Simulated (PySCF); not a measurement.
## A series of derivatives of C=C[Si](O)([SiH3])C=O

Parent skeleton `[CH2:1]=[CH:2][Si:3]([OH:4])([SiH3:5])[CH:6]=[O:7]`; one hydrogen on atom 5 is replaced by X. Hydrogens on one atom are averaged.

PySCF 2.14.0 with density-fitted response routines calculation with structure optimised with GFN2-xTB and shielding tensors at PBE0/pcSseg-1 (GIAO); no relativistic terms, no solvent model, one conformer, rapidly exchanging positions averaged.

Referencing at the same level of theory: TMS for 13C (σref 186.93), 29Si (σref 349.16), 1H (σref 31.72); 17O (σref 336.08) against H2O.

Known members:
| X | C1 | C2 | Si3 | O4 | Si5 | C6 | O7 | H(C1) | H(C2) |
| --- | --- | --- | --- | --- | --- | --- | --- | --- | --- |
| NHSiH3 | 145.4 | 137.1 | -36.8 | 19.4 | -58.4 | 261.7 | 920.8 | 6.69 | 5.96 |
| ethynyl | 144.6 | 139.1 | -28.7 | 1.0 | -106.0 | 250.3 | 911.5 | 6.51 | 6.58 |
| CN | 147.9 | 143.1 | -30.1 | 5.8 | -114.6 | 249.2 | 919.0 | 6.83 | 6.41 |
| SCH3 | 144.4 | 139.8 | -26.7 | 5.9 | -51.9 | 248.2 | 910.5 | 6.47 | 6.43 |
| N=CH2 | 142.2 | 143.0 | -32.0 | 17.5 | -60.3 | 254.9 | 952.5 | 6.21 | 6.12 |

Four more derivatives gave (δ, ppm):
```
compound     C1     C2    Si3    O4    Si5     C6     O7  H(C1)  H(C2)
       1  142.7  141.8  -25.8  16.3  -94.4  260.6  864.4   6.40   6.29
       2  145.0  140.1  -23.3   3.9  -77.2  250.5  907.0   6.54   6.53
       3  146.0  138.8  -25.3  -2.1  -99.1  250.3  909.8   6.56   6.30
       4  143.9  140.7  -29.5   3.7  -27.8  250.4  906.6   6.46   6.53
```

Question: Their substituents are CH2F, CONH2, OCH3, PH2. Which is which?

Answer: 1: X = CONH2 (C=C[Si@](O)(C=O)[SiH2]C(N)=O); 2: X = CH2F (C=C[Si@](O)(C=O)[SiH2]CF); 3: X = PH2 (C=C[Si@](O)(C=O)[SiH2]P); 4: X = OCH3 (C=C[Si@@](O)(C=O)[SiH2]OC).

Unscaled 17O shifts of doubly bonded oxygen tend to come out too high, by tens of ppm or more. Experimental scales use liquid or dissolved standards, which lie at an offset from isolated H2O (liquid H2O: subtract about 36 ppm).

Time and hardware: 9 timed runs behind this (PBE0/pcSseg-1 NMR shielding; inputs of 16 to 20 atoms) took 44 s to 2.4 min of wall time each (median 58 s), on one thread of Arm Neoverse N1 or Arm Neoverse V1. The hosts were shared with other jobs.
